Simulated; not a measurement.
Final energies of [W(O)2F2]+ in kcal/mol relative to the state "doublet", each level at its own relaxed geometry (unnamed code in def2-TZVP with def2 ECPs; the program runs unrestricted). A star marks a level that ends at another structure (bonds, symmetry or shape) than PBE0. A few starts can't show that the lowest structure is among them.

The multiplicity alone is fixed; the levels may sit in different spatial states of the open shells.

The structure taken as zero, at PBE0/def2-TZVP with def2 ECPs:

```xyz
5

W     -0.0785     0.0184    -0.0254
O      1.3533    -0.3949    -0.9072
O      0.6343    -0.0709     1.5481
F     -0.5791     1.7075    -0.3937
F     -1.3299    -1.2601    -0.2219
```
Charge +1, spin multiplicity 2.

```json
[
 {"state": "quartet", "ends at PBE0 as": "bonds of the start, four-coordinate with largest angles of 129° and 125° (C2v)", "PBE": "90.2*", "r2SCAN": "99.5", "B3LYP (VWN5)": "82.3*", "PBE0": "97.3"},
 {"state": "doublet", "ends at PBE0 as": "bonds of the start, four-coordinate with largest angles of 117° and 110° (C2v)", "PBE": "0.0", "r2SCAN": "0.0", "B3LYP (VWN5)": "0.0", "PBE0": "0.0"}
]
```

* quartet, PBE: same bonds, four-coordinate with largest angles of 130° and 111° (C2v); against PBE0: sorted bond angles differing by up to 64°.
* quartet, B3LYP (VWN5): same bonds, four-coordinate with largest angles of 147° and 119° (C1); against PBE0: O–W 1.67/2.26 against 1.87 Å; F–W 1.82/1.85 against 1.80 Å; sorted bond angles differing by up to 45°, perhaps another electronic state.

Spin–orbit coupling is left out, which matters for heavy atoms.
